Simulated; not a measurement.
A made-up structure of C₂H₄BO (charge +1), singlet:

C1  (0.402, 1.376, -0.440)
B2  (-0.153, 0.046, -0.099)
C3  (-0.344, -1.266, 0.453)
O4  (-1.029, -2.294, 0.518)
H5  (0.670, 1.924, 0.476)
H6  (1.365, 1.210, -0.957)
H7  (0.251, -1.460, 1.309)
H8  (-0.667, -2.980, 1.124)
(Å)

It is relaxed with PBE-D4/def2-SVP and then PBE0-D4/def2-TZVP. Atoms count as bonded within 1.22 times the sum of their covalent radii (H–H: 0.88 Å). The end point is not checked to be a true minimum.

Q: Does its bonding change? (Judge from chemistry; the calculation decides.)

A: By the calculation: No: no bond forms or breaks.

Where it ends: The first stage lowers the energy by 2.84 eV in 12 steps. It ends as C₂H₄BO ([CH2][B][CH][OH]), total charge +1:
```tsv
atom	x (Å)	y (Å)	z (Å)
C1	0.6663	1.1760	-0.3368
B2	0.2077	-0.0410	0.1624
C3	-0.2620	-1.2793	0.8216
O4	-0.6294	-2.3192	0.1710
H5	0.9542	1.9985	0.3179
H6	0.7653	1.3804	-1.4022
H7	-0.2941	-1.3003	1.9162
H8	-0.9139	-3.0595	0.7342
```

Labels in which every atom is bracketed show which atoms are joined, not bond orders.

For scale, one of the runs: PBE0-D4/def2-TZVP relaxation, 148 basis functions, launched by `dft run in.yaml --threads 2 --pin off --events-out ev --progress --plain --max-ram 4352MiB`. Hardware: 2 CPU threads of an Arm Neoverse V1, shared host. Wall time about 32 s.
